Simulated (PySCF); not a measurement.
# Spinor energies of Sg⁶¹⁺ (seaborgium, charge +61)

Start: [Kr] 4d9; 4d3/2 filled at m_j = -1/2, +1/2, +3/2; 4d5/2 filled at m_j = -5/2, -3/2, -1/2, +1/2, +3/2, +5/2. Calculated with PySCF 2.14 in an uncontracted even-tempered set (16 s from 11 bohr⁻², ratio 2.8; 14 p from 14 bohr⁻², ratio 2.8; 9 d from 14 bohr⁻², ratio 2.8; 3 f from 59 bohr⁻², ratio 3): generalised Hartree-Fock with the X2C-1e Hamiltonian and a Gaussian nucleus; one run each with spin-orbit coupling (SO) screened by Boettger's factors, then bare. This is a chosen level, not necessarily the ground level.

| spinor shell | electrons | ε, screened SO (eV) | ε, bare SO (eV) | weight of nominal j (bare SO) | rms radius, bare SO (bohr) |
| --- | --- | --- | --- | --- | --- |
| 1s1/2 | 2 | -169195.8 | -169185.5 | 1.000 | 0.0120 |
| 2s1/2 | 2 | -36448.2 | -36445.0 | 1.000 | 0.0492 |
| 2p1/2 | 2 | -35423.4 | -35600.6 | 1.000 | 0.0403 |
| 2p3/2 | 4 | -27476.7 | -27443.2 | 1.000 | 0.0521 |
| 3s1/2 | 2 | -12159.8 | -12158.9 | 1.000 | 0.126 |
| 3p1/2 | 2 | -11693.5 | -11735.3 | 1.000 | 0.118 |
| 3p3/2 | 4 | -9737.0 | -9728.4 | 1.000 | 0.140 |
| 3d3/2 | 4 | -9053.2 | -9077.4 | 1.000 | 0.120 |
| 3d5/2 | 6 | -8695.5 | -8681.3 | 1.000 | 0.126 |
| 4s1/2 | 2 | -5467.4 | -5467.1 | 1.000 | 0.260 |
| 4p1/2 | 2 | -5253.2 | -5266.9 | 1.000 | 0.255 |
| 4p3/2 | 4 | -4607.9 | -4605.0 | 1.000 | 0.296 |
| 4d3/2 | 3 | -4303.2 | -4311.3 | 1.000 | 0.276 |
| 4d5/2 | 6 | -4183.5 | -4178.8 | 1.000 | 0.287 |

| quantity | screened SO | bare SO |
| --- | --- | --- |
| E (hartree) | -37760.88180 | -37772.64211 |
| M_J | 3/2 | 3/2 |
| ⟨J²⟩ | 3.750 | 3.750 |
| ⟨L²⟩ | 6.474 | 6.499 |
| ⟨S²⟩ | 1.223 | 1.248 |

Each row is a mean over spinors that exchange with the open shell spreads, by up to 20.775 eV (4p1/2).

Breit and QED terms are absent; they matter most for the inner s and p1/2 levels.

Densities and radii are taken from the X2C orbitals without a picture-change correction, which distorts them close to the nucleus.
